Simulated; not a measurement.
**Pt(C2H4)2 in a box, plane waves**

DFT PBE, spin-orbit coupling, plane waves, PAW, molecule in a box. The geometry was relaxed with Gaussian bases (BP86; Pt def2-SVP with ECP60, C def2-SVP, H def2-SVP).

```yaml
crystal:
  lattice:
    - [12.12, 0.0, 0.0]
    - [0.0, 12.12, 0.0]
    - [0.0, 0.0, 13.4]
  atoms:
    - { symbol: Pt, position: [0.49981436, 0.49981436, 0.50016866] }
    - { symbol: C, position: [0.54096535, 0.54096535, 0.65134851] }
    - { symbol: C, position: [0.45866254, 0.45866254, 0.65134851] }
    - { symbol: H, position: [0.51959158, 0.62834076, 0.66451642] }
    - { symbol: H, position: [0.62834076, 0.51959158, 0.66451642] }
    - { symbol: H, position: [0.37128713, 0.4800363, 0.66451642] }
    - { symbol: H, position: [0.4800363, 0.37128713, 0.66451642] }
    - { symbol: C, position: [0.54096535, 0.45866254, 0.34898881] }
    - { symbol: C, position: [0.45866254, 0.54096535, 0.34898881] }
    - { symbol: H, position: [0.51959158, 0.37128713, 0.3358209] }
    - { symbol: H, position: [0.62834076, 0.4800363, 0.3358209] }
    - { symbol: H, position: [0.37128713, 0.51959158, 0.3358209] }
    - { symbol: H, position: [0.4800363, 0.62834076, 0.3358209] }
basis:
  ecutwfc: 420
  ecutrho_ratio: 4
kpoints:
  mp_grid: { grid: [1, 1, 1] }
hamiltonian:
  xc: pbe
scf:
  occupations: { method: gaussian, width: 0.01 }
output:
  forces: true
  eigenvalues: true
  populations: true
  write_density: true
  write_potential: true
  elf: true
  volumetric_format: npy
magnetization:
  noncollinear: true
  spin_orbit: true
```

Command:
```sh
dft run input.yaml --threads 2 --pin off --max-ram 5120MiB --backend cpu --events-out ev --progress --plain --runs-dir out
```
It took 34 s on 2 threads of Intel(R) Xeon(R) Platinum 8375C CPU @ 2.90GHz (Ice Lake), with other jobs on the host, peak memory 2.7 GiB.

Task: How does the SCF go?

Result: 
```
SCF iter   1: F=—  HF=-13695.996522 eV  |F-HF|=—  |Δ(HF+E_count)|=         —  Δρ=3.40e-2
preconditioner: auto → Resta (q_TF=auto, 1.437 Å⁻¹)  ε∞=1.2  [insulator: Δε(μ)=1.658 eV  Ē_g=10.535 eV  σ=0.010 eV  W_gap=1.00  n_
spin=Noncollinear: Resta preconditioning applied to the charge; magnetization (m_x, m_y, m_z) channels mix plain (no charge-respon
SCF iter   2: F=—  HF=-13689.694814 eV  |F-HF|=—  |Δ(HF+E_count)|=    6.30e0  Δρ=1.78e-2
SCF iter   3: F=—  HF=-13688.299027 eV  |F-HF|=—  |Δ(HF+E_count)|=    1.40e0  Δρ=1.04e-2
...
SCF iter   5: F=—  HF=-13687.822415 eV  |F-HF|=—  |Δ(HF+E_count)|=   4.51e-2  Δρ=4.51e-4
SCF iter   6: F=—  HF=-13687.822488 eV  |F-HF|=—  |Δ(HF+E_count)|=   7.29e-5  Δρ=1.14e-4
SCF iter   7: F=—  HF=-13687.822471 eV  |F-HF|=—  |Δ(HF+E_count)|=   1.66e-5  Δρ=3.31e-5
SCF iter   8: F=—  HF=-13687.822638 eV  |F-HF|=—  |Δ(HF+E_count)|=   1.66e-4  Δρ=4.52e-6
SCF iter   9: F=-13687.822637 eV  HF=-13687.822637 eV  |F-HF|=1.69e-8  |Δ(HF+E_count)|=   6.42e-8  Δρ=1.23e-6
```

Task: Which levels lie next to the highest filled one (eV, counted from it)?

Result: Filled: -2.32, -2.32, -2.01, -2.01, -0.82, -0.82, -0.52, -0.52, 0.00, 0.00. Empty: 2.95, 2.95, 3.09, 3.09, 3.95, 3.95, 4.63, 4.63.

Task: What forces are left at this geometry, relaxed with Gaussian bases (eV/Å)?

Result: 
```
Pt   0.00  0.00  0.00
C    0.08  0.08 -0.12
C   -0.08 -0.08 -0.12
H    0.09 -0.39 -0.06
H   -0.39  0.09 -0.06
H    0.39 -0.09 -0.06
H   -0.09  0.39 -0.06
C    0.08 -0.08  0.12
C   -0.08  0.08  0.12
H    0.09  0.39  0.06
H   -0.39 -0.09  0.06
H    0.39  0.09  0.06
H   -0.09 -0.39  0.06
```

The highest of the empty levels listed lie near the vacuum level and may be states of the box.

The forces come from the other functional as well as from the basis.
